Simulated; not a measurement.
`[F][In]([F])[Cl]` + `OCC(F)(F)F` → `[F][In]([F])[O]CC(F)(F)F` + HCl at 400 K and 1 bar (ligand exchange at the In–Cl bond).

Gas-phase electronic energies from the program, PBE0-D4/def2-TZVP geometries. CCSD(T)/CBS adds triple-zeta CCSD(T) − MP2 to the extrapolated MP2 energy (def2 sets, frozen cores). This one scheme is used for every species. def2 core potentials past Kr. For In outer-core shells are correlated without core-valence functions, which leaves a few kJ/mol of doubt a bond. Each species was taken in one conformer, which may not be the lowest. Close contacts that the SMILES don't draw, and that count in the energies: F···In 2.52 Å in `[F][In]([F])[O]CC(F)(F)F`.

| species | CCSD(T)/CBS energy (Eh) | H − E (kJ/mol) | S (J/(mol·K)) |
| --- | --- | --- | --- |
| `[F][In]([F])[Cl]` | -849.27843 | 36.5 | 350.7 |
| `OCC(F)(F)F` | -452.45922 | 180.2 | 349.6 |
| `[F][In]([F])[O]CC(F)(F)F` | -841.32974 | 178.5 | 487.6 |
| HCl | -460.38127 | 29.6 | 195.4 |

H − E and S are ideal-gas, rigid-rotor, harmonic terms from PBE0-D4/def2-TZVP, for one conformer and one mirror image of each species. 1 Eh = 2625.50 kJ/mol, R = 8.31446 J/(mol·K).

Problem. By hand: ΔE, ΔH, ΔS and ΔG.

Solution. ΔE = (-841.32974) + (-460.38127) − (-849.27843) − (-452.45922) = 0.02664 Eh = 69.9 kJ/mol. Δ(H − E) = 178.5 + 29.6 − 36.5 − 180.2 = -8.6, so ΔH = 61.3 kJ/mol. ΔS = 487.6 + 195.4 − 350.7 − 349.6 = -17.3 J/(mol·K). ΔG = 61.3 − 400 × (-17.3)/1000 = 68.2 kJ/mol.

Problem. By hand: the equilibrium constant, and the temperature at which ΔG would vanish if ΔH and ΔS stayed fixed.

Solution. log₁₀ K = −ΔG/(RT ln 10) = -8.9. ΔH and −TΔS have one sign here, so there is no such temperature.

ΔH outweighs TΔS. A doubt of 5 kJ/mol in ΔE shifts log₁₀ K by 0.7 here. Other conformers and mirror images would add mixing entropy, several J/(mol·K) or more a flexible species. Modes under 60 cm⁻¹, often nearly free rotors, make the harmonic entropy too high. These are equilibria of isolated gas molecules and say nothing of rates. Largest T1 diagnostic: 0.016 (customary marks: 0.02 for closed shells, 0.045 for open ones).

Wall times of runs on species here (2 to 11 atoms): PBE0-D4/def2-TZVP relaxation (4 runs), 0.65 to 37 s each on 2 to 4 threads, plus one NVIDIA H100 GPU for one of the runs; PBE0-D4/def2-TZVP vibrational analysis (4 runs), 1.5 s to 2 min each on 2 to 4 threads, plus one NVIDIA H100 GPU for one of the runs. They ran on AMD EPYC 7R13 or AMD EPYC 9R45 (where recorded). Some hosts and some GPUs were shared, and the program was a development build.
